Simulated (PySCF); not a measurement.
**Finite-field polarisability of Rn⁺ (radon, charge +1)**

[Xe] 4f14 5d10 6s2 6p5, 2P determinant. All numbers are calculated (PySCF 2.14, the spin-free X2C one-electron Hamiltonian (Gaussian nucleus), in aug-cc-pVTZ-DK3). Frozen: [Xe] 4f14 5d10. Energy changes in a uniform field (μhartree):

| axis | F (au) | HF | MP2 | CCSD | CCSD(T) |
| --- | --- | --- | --- | --- | --- |
| x | 0.0031 | -97.999 | -99.546 | -99.547 | -99.720 |
| x | 0.0062 | -392.045 | -398.237 | -398.239 | -398.935 |
| y | 0.003 | -99.601 | -101.334 | -101.220 | -101.487 |
| y | 0.006 | -398.487 | -405.426 | -404.968 | -406.037 |

By symmetry the remaining axis equals y.

Question: Derive α along x at CCSD(T) from the two fields.

Answer: With ΔE = −αF²/2 − γF⁴/24, α = −(16 ΔE(F) − ΔE(2F))/(6F²) = 20.75 bohr³.

Question: And the mean polarisability at each level?

Answer: The components xx, yy, zz at CCSD(T) are 20.75, 22.55, 22.55, the third axis being equal by symmetry to one of the two computed. Means: HF 21.55, MP2 21.92, CCSD 21.90, CCSD(T) 21.95 bohr³.

Spin-orbit coupling, absent here, splits the open shell strongly.
